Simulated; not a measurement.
Intended: N2O (SMILES N#[N+][O-]), singlet, at a GFN2-xTB geometry, MP2/6-31G** in the program.

The program was given this input:
Input:
```yaml
crystal:
  periodic: [true, true, true]
  atoms:
    - {symbol: N, position_ang: [-0.00000000, -0.00000000, -1.17224503]}
    - {symbol: N, position_ang: [-0.00000000, -0.00000000, -0.06654726]}
    - {symbol: O, position_ang: [0.00000000, 0.00000000, 1.08394325]}
basis:
  gaussian:
    orbitals: 6-31G__.json
magnetization: {spin_polarized: false}
correlation: {method: mp2}
```
The basis file holds 6-31G** in the JSON format of the Basis Set Exchange.

Output, abridged:

```
Error: YAML parse error: error: line 2 column 3: crystal: missing field `lattice` (a structure is typed as `lattice` and `atoms`, a molecule's as `atoms` in Å alone, or read from a run's directory, `checkpoint`)
 --> <input>:2:3
  |
1 | crystal:
2 |   periodic: [true, true, true]
  |   ^ crystal: missing field `lattice` (a structure is typed as `lattice` and `atoms`, a molecule's as `atoms` in Å alone, or read from a run's directory, `checkpoint`)
3 |   atoms:
4 |     - {symbol: N, position_ang: [-0.00000000, -0.00000000, -1.17224…
  |
```

Problem. Diagnose this run.

Solution. periodic was left true beside a Gaussian basis. The program stops before any SCF cycle: `Error: YAML parse error: error: line 2 column 3: crystal: missing field 'lattice' (a structure is typed as 'lattice' and 'atoms', a molecule's as 'atoms' in Å alone, or read from a run's directory, 'checkpoint')`. Mend: periodic: [false, false, false].
```diff
 crystal:
-  periodic: [true, true, true]
+  periodic: [false, false, false]
   atoms:
```
The mended run converges to -184.19185 Eh.
